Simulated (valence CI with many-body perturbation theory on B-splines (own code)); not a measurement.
# Which ion has this spectrum?

A relativistic CI+MBPT calculation for an atom or ion with 33 electrons gives these levels (× 10³ cm⁻¹):

```csv
J,Parity,E,g
3/2,odd,0.00,1.33
3/2,even,2054.7,0.78
5/2,even,2970.6,1.19
3/2,odd,4114.3,1.46
5/2,odd,4177.9,1.19
1/2,odd,4266.1,0.65
5/2,odd,5196.4,0.85
7/2,odd,5481.4,1.13
5/2,even,5551.7,1.46
1/2,even,5745.0,2.02
3/2,even,5759.4,1.18
5/2,even,6153.1,0.96
3/2,even,6165.5,0.89
1/2,even,6165.6,0.19
```

The energies are calculated, and their last digits are not significant.

Question: Which is it?
A. No69+
B. Rf71+
C. Lr70+
D. Md68+

Answer: D. Md68+, ground level (4s^2 4p1/2^2 4p3/2) J=3/2.

The calculation behind this took 3.8 min of wall time on one thread of Intel Xeon Platinum 8488C (Sapphire Rapids). The host was shared with other jobs, which can slow a run.
